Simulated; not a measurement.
Consider the substitution at a C–C bond: `C=C(C=O)CC` + `P[SeH]` → `C[Se]P` + `C=C(C)C=O`.

Program: an electronic-structure code. Geometries: PBE0-D4/def2-TZVP. ΔE: electronic, gas phase. CCSD(T)/CBS adds triple-zeta CCSD(T) − MP2 to the extrapolated MP2 energy (def2 sets, frozen cores). Functionals use def2-TZVPP. B3LYP here is the variant with VWN-RPA as its local correlation; programs differ in this. For Se outer-core shells are correlated without core-valence functions, which leaves a few kJ/mol of doubt a bond. Scalar relativity is left out up to krypton. One conformer a species, not always the lowest.

```tsv
level	ΔE (eV)
r2SCANh-D4	-0.01
B3LYP	-0.03
r2SCANh	-0.02
HF/CBS(def2)	0.01
```

What does CCSD(T)/CBS give? (Best estimate.)

The program gave: 0.00 eV. The listed levels differ from it by -0.01, -0.03, -0.02, 0.01 eV.

Largest T1 diagnostic among the species: 0.014.

From BLYP to BHLYP (50 % exact exchange), in def2-TZVPP and without D4, ΔE moves by +0.06 eV. At CCSD(T), def2-SVP lies +0.18 eV from the extrapolated value and def2-TZVPP +0.00 eV. Leaving LDA and LC-ωPBE aside and taking each functional with its dispersion term where it has one, the values, not all of them listed here, spread over 0.07 eV, from BLYP-D4 to CAM-B3LYP-D4. LDA lies +0.09 eV from PBE without D4.

CCSD(T)/CBS has its own doubt, a few kJ/mol and more with outer-core shells, so smaller differences from it don't rank the levels.

Wall-clock times of runs on species here (5 to 14 atoms): BLYP-D4/def2-TZVPP single point (4 runs), 1.2 to 2.5 s each; PBE0-D4/def2-TZVP vibrational analysis (4 runs), 38 s to 3.5 min each. They ran on 2 to 4 threads of various Arm Neoverse and Intel Xeon processors. The hosts were shared, so the times are rough. The program was a development build.
